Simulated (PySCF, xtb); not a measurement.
Sn(Me)(NH2)3 (CH9N3Sn), SMILES [CH3][Sn]([NH2])([NH2])[NH2].

GFN2-xTB (xtb) at its own geometry gives an orbital gap of 3.72 eV and a dipole moment of 0.93 D.

Coordinates come from a B3LYP-D3(BJ)/def2-SVP optimisation. The def2 effective core potentials stand for the cores of Sn; spin–orbit coupling is left out. The values are those of a single conformer.

Question: What does r2SCAN/def2-TZVP run with PySCF give? (Estimate from the structure and the level; the computed values follow.)

Answer: gap 4.97 eV (levels -5.62 and -0.66 eV), dipole 1.47 D.
